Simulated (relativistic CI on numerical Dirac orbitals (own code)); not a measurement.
**Bk LXXVIII: sensitivity of the levels to the model**

Base calculation: Dirac-Coulomb-Breit CI, KLI orbitals optimised for each configuration, model QED (radiative potential, 1s self-energy scaled to tabulated hydrogen-like ionisation energies), unscaled Slater integrals.

Configurations in the expansion (outside the closed core [Ne]): 3s2.3p6.3d2, 3s2.3p5.3d3, 3s.3p6.3d3, 3s2.3p6.3d.4s, 3s2.3p6.3d.4p, 3s2.3p6.3d.4d, 3s2.3p5.3d2.4s, 3s2.3p6.3d.4f, 3s2.3p5.3d2.4p, 3s2.3p6.4s2, 3s2.3p5.3d2.4d, 3p6.3d4, 3p5.3d5, 3p5.3d4.4s. Double excitations out of closed p, d and f shells are left out; levels of such configurations are missing from the list, as are those of other unlisted configurations, and high levels can miss mixing partners. These lack a partner that the ground configuration has and come out too high: 3s2.3p5.3d2.4p, 3s2.3p5.3d2.4d.

Variants: (1) one mean potential for all configurations; (2) non-relativistic limit. Shifts of the energy above 3s2.3p6.3d2 3F_2, in eV, for the lowest level and the first level of each name with at least 55 % of one term (blank where a level changes its place among those of its configuration and J or its character, or is not in the variant):

```
            Level     Base    Δ(1)      Δ(2)
 3s2.3p6.3d2 3F_2    0.000   0.000     0.000
 3s2.3p6.3d2 3P_0   36.137  -0.004   -16.524
 3s2.3p6.3d2 3F_3  262.163  +0.012  -262.163
 3s2.3p6.3d2 1G_4  281.604  +0.011          
 3s2.3p6.3d2 3P_1  285.530  +0.009  -265.917
 3s2.3p6.3d2 3F_4  535.458  +0.024          
 3s2.3p6.3d2 1S_0  584.049  +0.018  -516.469
3s2.3p5.3d3 3I°_7  924.883  -0.444  -557.055
```

At this charge energies of transitions that change n are usually good to better than 1 %, and those within a shell (Δn = 0) to a few per cent.

Ionisation energy from the two ground configurations alone: base 10283.4 eV. The NIST ASD value (theoretical) is 10280 eV.

LS names give the leading component of a level, which can be under half, so a name can repeat, a term be missing and a line seem to break the LS rules.

Run times: 3 timed runs behind this took 0.89 to 2 s of wall time each, on one thread of Intel Xeon Platinum 8259CL (Skylake/Cascade Lake). The hosts were shared with other jobs.
